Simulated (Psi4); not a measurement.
C$_{4}$H$_{7}$ (SMILES [CH-]1CCC1), charge -1, singlet, at a GFN2-xTB geometry (a gas-phase anion, which may not be bound at this level).

Input for Psi4:
```
memory 2 GB

molecule {
-1 1
  C     0.00517132    1.09925244   -0.34269289
  C    -0.00709196   -1.01871233   -0.00830742
  C    -1.07652487    0.07011928    0.08516265
  C     1.07848492    0.05524076    0.06995662
  H     0.01625217    1.98354431    0.36244730
  H    -0.01744288   -1.52642944   -0.97846478
  H    -0.00686701   -1.79084704    0.77907723
  H    -1.49140270    0.13217959    1.11834808
  H    -1.94429847   -0.05926635   -0.58796451
  H     1.50871792    0.11146630    1.09717884
  H     1.93480455   -0.08604828   -0.61533597
}

set basis cc-pvdz

energy('wb97x')
print_variables()
```

What does this run give for the number of basis functions, nuclear repulsion energy?


```json
{
  "number_of_basis_functions": "91",
  "nuclear_repulsion_energy": "118.7409 Eh"
}
```

The number of basis functions follows from the atoms and the basis set, and the nuclear repulsion energy from the geometry alone; neither depends on whether the anion is bound.
